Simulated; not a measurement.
`C=CCO` + `BO` → `BOC=C` + CH₃OH  (substitution at a C–C bond)

Calculated with an electronic-structure code (gas phase, PBE0-D4/def2-TZVP geometries, no zero-point term in ΔE). CCSD(T)/CBS adds triple-zeta CCSD(T) − MP2 to the extrapolated MP2 energy (def2 sets, frozen cores). This one scheme is used for every species. DFT in def2-TZVPP. B3LYP here is the variant with VWN-RPA as its local correlation; programs differ in this. Each species was taken in one conformer, which may not be the lowest.

```json
{"level": "B97M-V", "ΔE (kJ/mol)": "38.3", "difference from CCSD(T)/CBS": "-6.4"}
{"level": "B3LYP-D4", "ΔE (kJ/mol)": "35.7", "difference from CCSD(T)/CBS": "-9.0"}
{"level": "PBE-QIDH", "ΔE (kJ/mol)": "43.6", "difference from CCSD(T)/CBS": "-1.1"}
{"level": "PBE", "ΔE (kJ/mol)": "37.1", "difference from CCSD(T)/CBS": "-7.6"}
{"level": "revPBE", "ΔE (kJ/mol)": "36.5", "difference from CCSD(T)/CBS": "-8.2"}
{"level": "CAM-B3LYP", "ΔE (kJ/mol)": "35.6", "difference from CCSD(T)/CBS": "-9.1"}
{"level": "MP2/def2-SVP", "ΔE (kJ/mol)": "46.4", "difference from CCSD(T)/CBS": "1.7"}
{"level": "CCSD(T)/def2-SVP", "ΔE (kJ/mol)": "42.4", "difference from CCSD(T)/CBS": "-2.3"}
{"level": "HF/CBS(def2)", "ΔE (kJ/mol)": "34.9", "difference from CCSD(T)/CBS": "-9.8"}
{"level": "MP2/CBS(def2)", "ΔE (kJ/mol)": "48.6", "difference from CCSD(T)/CBS": "3.9"}
{"level": "CCSD(T)/CBS", "ΔE (kJ/mol)": "44.7", "difference from CCSD(T)/CBS": "0"}
```

Largest T1 diagnostic among the species: 0.014.

From BLYP to BHLYP (50 % exact exchange), in def2-TZVPP and without D4, ΔE moves by +4.3 kJ/mol. In def2-TZVPP, CCSD(T) changes the Hartree–Fock value by +8.3 kJ/mol (the triples alone add +0.4 kJ/mol) and MP2 changes it by +12.2 kJ/mol.

CCSD(T)/CBS has its own doubt, a few kJ/mol and more with outer-core shells, so smaller differences from it don't rank the levels.

Wall-clock times of runs on species here (5 to 10 atoms): CCSD(T)/def2-SVP single point (4 runs), 0.3 to 1.9 s each; PBE0-D4/def2-TZVPP single point (4 runs), 0.65 to 1.4 s each; B3LYP-D4/def2-TZVPP single point (4 runs), 0.85 to 2.1 s each; PBE0-D4/def2-TZVP relaxation (4 runs), 3.9 to 12 s each; CCSD(T)/def2-TZVPP single point (4 runs), 2.5 to 45 s each; PBE0-D4/def2-TZVP vibrational analysis (4 runs), 13 to 60 s each. They ran on 2 to 4 threads of Arm Neoverse V1 (where recorded). Some hosts were shared with other jobs. The program was a development build.
